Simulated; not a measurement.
Species: C4H5, charge -1, multiplicity 1. 
Geometry from a B3LYP-D3(BJ)/def2-TZVP optimisation:
```
C
C 1 1.3139
C 1 1.4617 2 72.12
H 3 1.0993 1 121.93 2 -102.83
H 3 1.0993 4 111.69 1 156.70
C 1 1.4825 2 146.68 3 -180.00
H 6 1.0988 1 110.81 2 0.00
H 6 1.1005 7 107.70 1 -122.99
H 6 1.1005 7 107.70 8 -114.03
```
Charge -1, spin multiplicity 1.

Basis-set convergence of Hartree-Fock and CCSD(T) correlation energies (hartree) with the program. Correlated levels leave the core frozen unless marked. Spin-orbit coupling is left out. No relativistic terms. This anion needs diffuse functions, which these sets lack.

```
basis    functions       E(HF)  E(corr, CCSD(T))
-------  ---------  ----------  ----------------
cc-pVDZ          -  -154.23202          -0.60874
cc-pVTZ        190  -154.27820          -0.73029
cc-pVQZ        370  (withheld)        (withheld)
```

**Question.** Some entries are withheld; supply them.

**Answer.** 
- cc-pVQZ, E(HF): -154.29077
- cc-pVQZ, E(corr, CCSD(T)): -0.76739
